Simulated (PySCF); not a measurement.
Results of a calculation; reference values are marked as such.
Si2GeH8N

Si2GeH8N is a small molecule (built as: Ge site whose three back bonds go to SiH3, NHSiH3, H), neutral, doublet. The structure, one conformer, was relaxed in the gas phase by PBE0-D3(BJ)/def2-SVP. No frequency run checks that it is a minimum.

SMILES: [SiH3][NH][GeH][SiH3]

Coordinates in Å:
```
Ge1    -0.595    0.232   -1.446
Si2    -1.844    0.994    0.455
N3      0.821   -0.806   -0.868
Si4     1.862   -0.509    0.496
H5     -1.430   -0.716   -2.355
H6     -1.142    2.141    1.104
H7     -2.066   -0.079    1.476
H8     -3.165    1.472   -0.058
H9      1.137   -1.497   -1.545
H10     1.065    0.268    1.492
H11     2.302   -1.807    1.095
H12     3.094    0.279    0.171
```

EPR values by unrestricted B3LYP, IGLO-III on N Si, def2-TZVP-core on Ge, pcH-1 on H (-core: s and p functions uncontracted, three tight s functions added).

Task: Predict g and the largest hyperfine couplings. Where does the spin sit?

Result: g = 2.0018, 2.0030, 2.0180. The spin sits on Ge1 (71 %, bonded to 1 N + 1 Si + 1 H) by Mulliken populations.
```json
{"atom": "Ge1", "isotope": "73Ge", "isotropic (MHz)": "-194.5", "dipolar, principal values (MHz)": "-53.5, 26.5, 27.0"}
{"atom": "Si2", "isotope": "29Si", "isotropic (MHz)": "-101.3", "dipolar, principal values (MHz)": "-24.2, 10.7, 13.5"}
{"atom": "H5", "isotope": "1H", "isotropic (MHz)": "90.4", "dipolar, principal values (MHz)": "-6.5, 1.6, 4.9"}
{"atom": "H7", "isotope": "1H", "isotropic (MHz)": "58.2", "dipolar, principal values (MHz)": "-2.7, 0.0, 2.7"}
{"atom": "N3", "isotope": "14N", "isotropic (MHz)": "8.8", "dipolar, principal values (MHz)": "-8.2, -8.1, 16.3"}
{"atom": "H9", "isotope": "1H", "isotropic (MHz)": "-11.1", "dipolar, principal values (MHz)": "-9.5, -2.7, 12.2"}
```

Task: How do the isotropic couplings move with BHandHLYP?

Result: Ge1 -194.5 to -211.6 MHz, Si2 -101.3 to -101.1 MHz, H5 90.4 to 89.3 MHz, H7 58.2 to 57.8 MHz.

Hyperfine couplings lack scalar relativity, which matters from Cu on.

The 2 runs behind this took 5.2 min in all, one thread each of Arm Neoverse V1 on a shared host, launched as `OMP_NUM_THREADS=1 python cluster_run.py task.json out`.
